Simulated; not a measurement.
Isolated molecules relaxed with PBE0-D4/def2-TZVP; ΔE leaves out vibrations. CCSD(T)/CBS adds triple-zeta CCSD(T) − MP2 to the extrapolated MP2 energy (def2 sets, frozen cores). This one scheme is used for every species. DFT in def2-TZVPP. B3LYP here is the variant with VWN-RPA as its local correlation; programs differ in this. One conformer a species, not always the lowest.

`C[SiH](F)S` + `CCO` → `CCO[SiH](C)F` + H₂S  (ligand exchange at the Si–S bond)

`C[SiH](F)S`:

Cartesian coordinates in Å:
```
C -0.918 0.709 0.052
Si 0.492 -0.316 -0.572
F 1.702 0.680 -0.904
S 1.101 -1.802 0.819
H -1.788 0.080 0.250
H -0.646 1.223 0.977
H -1.193 1.465 -0.688
H 0.181 -1.064 -1.812
H 1.069 -0.975 1.878
```

`CCO`:

```xyz
9

C     0.539    0.659   -0.330
C    -0.134   -0.379    0.542
O    -1.425   -0.726    0.085
H     1.513    0.939    0.081
H    -0.077    1.557   -0.404
H     0.706    0.275   -1.342
H    -0.277    0.012    1.552
H     0.502   -1.271    0.628
H    -1.346   -1.065   -0.810
```

`CCO[SiH](C)F`:

Z-matrix (Å, degrees):
```
C
C 1 1.508
H 1 1.093 2 110.3
H 1 1.092 2 110.5 3 120.0
H 1 1.092 2 110.6 3 -120.1
O 2 1.417 1 109.2 3 -179.8
H 2 1.096 1 110.3 3 -59.3
H 2 1.098 1 110.2 3 59.3
Si 6 1.628 2 126.1 1 -176.5
C 9 1.852 6 113.2 2 53.5
F 9 1.603 6 109.5 2 -65.8
H 9 1.478 6 105.7 2 178.5
H 10 1.093 9 110.8 6 58.4
H 10 1.093 9 111.4 6 -62.3
H 10 1.093 9 110.3 6 178.1
```

H₂S:

```xyz
3

S    -0.147   -0.598    0.065
H    -0.864    0.521   -0.114
H     1.011    0.077    0.049
```

```csv
level,ΔE (kJ/mol)
B3LYP-D4,-52.6
ωB97X-V,-49.8
```

(1) What does CCSD(T)/CBS give? (Best estimate.)

Largest T1 diagnostic among the species: 0.011.

Results:

(1) The calculation gave: -50.2 kJ/mol. The listed levels differ from it by -2.4, 0.4 kJ/mol.

From PBE to PBE0 (25 % exact exchange), in def2-TZVPP and without D4, ΔE moves by −4.0 kJ/mol. In def2-TZVPP, CCSD(T) changes the Hartree–Fock value by +10.0 kJ/mol (the triples alone add +2.3 kJ/mol) and MP2 changes it by +12.5 kJ/mol.

CCSD(T)/CBS has its own doubt, a few kJ/mol and more with outer-core shells, so smaller differences from it don't rank the levels.

Wall times of runs on species here (3 to 15 atoms): PBE0-D4/def2-TZVPP single point (4 runs), 0.25 to 4.1 s each on 2 threads, plus one NVIDIA H100 GPU for one of the runs; wB97X-V/def2-TZVPP single point (4 runs), 0.45 to 7.5 s each on 2 threads, plus one NVIDIA H100 GPU for one of the runs; PBE0-D4/def2-TZVP relaxation (4 runs), 0.6 to 98 s each on 2 threads, plus one NVIDIA H100 GPU for one of the runs; PBE0-D4/def2-TZVP vibrational analysis (3 runs), 2.9 to 81 s each on 2 threads. The processor was AMD EPYC 7R13 (where recorded). Some hosts and some GPUs were shared with other jobs. The program was a development build.
